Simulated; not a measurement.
Values are calculated unless marked as measured or tabulated.
Np70+, configuration [Ar] 3d5. Code: a radial shooting solver on a logarithmic mesh with Libxc functionals. Model: scalar-relativistic Kohn-Sham, PBEsol, spin-polarised, spherical densities, finite nucleus; open shells are filled with parallel spins first (spin-orbit coupling, left out, can overturn this in heavy ions); Fermi nuclear charge, rms radius 5.7436 fm.

Normalised radial functions P(r) = r R(r), r in bohr:

r,3p up
0.0005383,0.0086
0.0005973,0.0102
0.0006681,0.0122
0.0007413,0.0144
0.0008291,0.0172
0.00092,0.0203
0.001029,0.0243
0.001142,0.0286
0.001267,0.0338
0.001417,0.0404
0.001572,0.0476
0.001759,0.0569
0.001952,0.0670
0.002183,0.0799
0.002422,0.0941
0.002688,0.1108
0.003006,0.1318
0.003336,0.1548
0.003731,0.1839
0.00414,0.2154
0.00463,0.2550
0.005138,0.2977
0.005701,0.3467
0.006377,0.4075
0.007075,0.4720
0.007914,0.5509
0.008781,0.6334
0.009822,0.7326
0.0109,0.8340
0.01209,0.9440
0.01353,1.0707
0.01501,1.1939
0.01679,1.3291
0.01863,1.4526
0.02083,1.5769
0.02312,1.6768
0.02565,1.7529
0.02869,1.7969
0.03184,1.7909
0.03561,1.7207
0.03951,1.5848
0.0442,1.3520
0.04904,1.0500
0.05441,0.6656
0.06086,0.1677
0.06753,-0.3557
0.07554,-0.9557
0.08382,-1.5110
0.09375,-2.0606
0.104,-2.4819
0.1154,-2.7790
0.1291,-2.9287
0.1433,-2.8978
0.1602,-2.6913
0.1778,-2.3688
0.1989,-1.9317
0.2207,-1.4968
0.2448,-1.0835
0.2739,-0.7044
0.3039,-0.4342
0.3399,-0.2334
0.3771,-0.1184
0.4218,-0.0504
0.4681,-0.0201

3p up: eigenvalue -9337.3 eV, 1 radial node at r = 0.0630 bohr, <r> = 0.142 bohr, 90 % of the charge inside 0.212 bohr.

Time and hardware: the run behind this took 0.12 s of wall time on one thread (processor not recorded).
